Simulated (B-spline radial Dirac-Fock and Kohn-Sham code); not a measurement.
## The Rf atom: differential elastic cross section for positrons at 113 eV

These are calculated numbers from an atomic code on a B-spline grid; the model is relativistic (Dirac) partial waves in the static field of the Dirac-Fock atom, without polarisation or absorption potentials. Below a few hundred eV the neglected polarisation potential matters, most of all at small angles.

The run's input, task.json:

```json
{"items": [{
  "Z": 104,
  "q": 0,
  "cfg": [[1, 0, 2], [2, 0, 2], [2, 1, 6], [3, 0, 2], [3, 1, 6], [3, 2, 10], [4, 0, 2], [4, 1, 6], [4, 2, 10], [4, 3, 14], [5, 0, 2], [5, 1, 6], [5, 2, 10], [5, 3, 14], [6, 0, 2], [6, 1, 6], [6, 2, 2], [7, 0, 2]],
  "A": 267,
  "rrms": 5.9532,
  "do": "elastic",
  "energies": [[113.0, 1]],
  "theta": [0, 10, 20, 30, 40, 50, 60, 70, 80, 90, 100, 110, 120, 130, 140, 150, 160, 170, 180]
}]}
```

Run with: `python xray2_run.py task.json out`

```
θ (°)  dσ/dΩ (Å²/sr)
    0           28.6
   10           15.3
   20           3.91
   30           1.25
   40          0.604
   50          0.354
   60          0.233
   70          0.166
   80          0.126
   90          0.100
  100         0.0826
  110         0.0704
  120         0.0617
  130         0.0554
  140         0.0508
  150         0.0476
  160         0.0455
  170         0.0443
  180         0.0439
```

Q: What integrated cross sections go with this distribution?

A: The total elastic cross section is 7.28 Å², the first transport cross section 1.40 Å² and the second, weighted with (3/2) sin²θ, 2.37 Å². The mean deflection is ⟨1 − cos θ⟩ = 0.193, and 5.6 % of the collisions scatter beyond 90°.
